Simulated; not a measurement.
Values are calculated unless marked as measured or tabulated.
Ionisation ladder of actinium, from Ac LXVII to Ac LXXXVIII. Each ion is in the ground configuration listed by NIST, and IE = E(next ion) - E(this ion). Level of theory: scalar-relativistic Kohn-Sham, r2SCAN, spin-polarised, spherical densities, finite nucleus; open shells are filled with parallel spins first (spin-orbit coupling, left out, can overturn this in heavy ions); meta-GGA in the generalised Kohn-Sham scheme; Fermi nuclear charge, rms radius 5.6697 fm (a radial shooting solver on a logarithmic mesh with Libxc functionals).

species      configuration  E (hartree)  IE, Delta-SCF (eV)  -e(HOMO) (eV)     HOMO  <r> HOMO (bohr)  IE, NIST (eV)    kind  error (eV)
Ac LXVII          [Ar] 3d5  -21177.8279              7709.1         7629.9    3d up            0.135           7600  theory      +109.1
Ac LXVIII         [Ar] 3d4  -20894.5248              7876.6         7797.1    3d up            0.134           7950  theory       -73.4
Ac LXIX           [Ar] 3d3  -20605.0656              8044.7         7964.9    3d up            0.133           8120  theory       -75.3
Ac LXX            [Ar] 3d2  -20309.4297              8213.1         8133.2    3d up            0.133           8310  theory       -96.9
Ac LXXI           [Ar] 3d1  -20007.6039              8381.6         8301.8    3d up            0.132           8480  theory       -98.4
Ac LXXII              [Ar]  -19699.5853              9220.5         9152.5       3p            0.147           8970  theory      +250.5
Ac LXXIII     [Ne] 3s2 3p5  -19360.7369              9368.0         9300.5  3p down            0.147           9120  theory      +248.0
Ac LXXIV      [Ne] 3s2 3p4  -19016.4695              9511.8         9446.6  3p down            0.146           9290  theory      +221.8
Ac LXXV       [Ne] 3s2 3p3  -18666.9178              9718.5         9648.2    3p up            0.145           9440  theory      +278.5
Ac LXXVI      [Ne] 3s2 3p2  -18309.7682              9868.8         9799.0    3p up            0.145          10480  theory      -611.2
Ac LXXVII     [Ne] 3s2 3p1  -17947.0947             10015.5         9947.9    3p up            0.144          10660  theory      -644.5
Ac LXXVIII        [Ne] 3s2  -17579.0334             11055.3        11001.6       3s            0.144          11030  theory       +25.3
Ac LXXIX          [Ne] 3s1  -17172.7568             11225.7        11171.2    3s up            0.143          11200  theory       +25.7
Ac LXXX               [Ne]  -16760.2198               24408          24219       2p           0.0546          23480  theory      +928.1
Ac LXXXI      [He] 2s2 2p5  -15863.2385               24808          24622  2p down           0.0543          23890  theory      +918.4
Ac LXXXII     [He] 2s2 2p4  -14951.5472               25197          25017  2p down           0.0541          24340  theory      +857.1
Ac LXXXIII    [He] 2s2 2p3  -14025.5707               25773          25575    2p up           0.0537          24760  theory     +1012.7
Ac LXXXIV     [He] 2s2 2p2  -13078.4422               26183          25988    2p up           0.0535          28610  theory     -2426.9
Ac LXXXV      [He] 2s2 2p1  -12116.2294               26582          26394    2p up           0.0532          29160  theory     -2578.3
Ac LXXXVI         [He] 2s2  -11139.3682               29936          29800       2s           0.0581          29850  theory       +85.5
Ac LXXXVII        [He] 2s1  -10039.2585               30367          30227    2s up           0.0579        30293.1  theory       +73.7
Ac LXXXVIII           [He]   -8923.2985              120492         119892       1s           0.0143         119946  theory      +545.8

Reference values: NIST Atomic Spectra Database (exp. = measured, semi-emp. = semi-empirical, theory = theoretical value adopted there). Errors are taken from the NIST values before rounding. The ionisation energy per charge of the ion left behind rises most, in proportion, at Ac LXXXVIII ([He]), from 349.04 to 1369.2 eV. Open shells are spherical and high-spin; term and fine-structure splittings are not resolved. Spin-orbit splitting is averaged out at the scalar-relativistic level.

Run times: 23 timed runs behind this took 0.03 to 0.1 s of wall time each (median 0.07 s), on one thread (processor not recorded).
